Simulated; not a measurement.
Species: Fm17+. Configuration: [Hg] 5f3. Method: scalar-relativistic Kohn-Sham, PBEsol, spin-polarised, spherical densities, finite nucleus; open shells are filled with parallel spins first (spin-orbit coupling, left out, can overturn this in heavy ions); Fermi nuclear charge, rms radius 5.89 fm (estimated from 0.836 A^(1/3) + 0.57 fm); computed with a radial shooting solver on a logarithmic mesh with Libxc functionals.

Normalised radial functions P(r) = r R(r), r in bohr:

```
   r/bohr * 6s up (the largest magnitude, 1.23, reaches the edge; | marks zero)
 0.001013                             |  *
  0.00117                             |  *
  0.00134                             |  *
 0.001547                             |  *
 0.001787                             |  *
 0.002048                             |   *
 0.002365                             |   *
 0.002731                             |   *
 0.003129                             |   *
 0.003613                             |   *
 0.004173                             |   *
 0.004781                             |   *
 0.005521                             |   *
 0.006326                             |   *
 0.007306                             |  *
 0.008437                             |  *
 0.009666                             | *
  0.01116                             |*
  0.01289                             *
  0.01477                            *|
  0.01706                           * |
   0.0197                         *   |
  0.02257                        *    |
  0.02607                       *     |
  0.02986                       *     |
  0.03449                       *     |
  0.03983                        *    |
  0.04563                          *  |
   0.0527                            *|
  0.06086                             | *
  0.06973                             |    *
  0.08053                             |      *
  0.09226                             |       *
   0.1066                             |       *
   0.1231                             |    *
    0.141                             *
   0.1628                        *    |
    0.188                   *         |
   0.2154                 *           |
   0.2488                   *         |
   0.2873                         *   |
   0.3292                             |   *
   0.3802                             |           *
   0.4356                             |               *
    0.503                             |              *
   0.5809                             |       *
   0.6656                          *  |
   0.7686               *             |
   0.8877      *                      |
    1.017  *                          |
    1.175    *                        |
    1.356          *                  |
    1.554                *            |
    1.795                      *      |
    2.056                          *  |
    2.375                            *|
    2.743                             *
    3.142                             *
    3.629                             *
```

6s up: eigenvalue -354.98 eV, 5 radial nodes at r = 0.0131, 0.0551, 0.142, 0.309, 0.646 bohr, <r> = 1.06 bohr, 90 % of the charge inside 1.46 bohr.

The calculation behind this needed 0.33 s on one thread (processor not recorded).
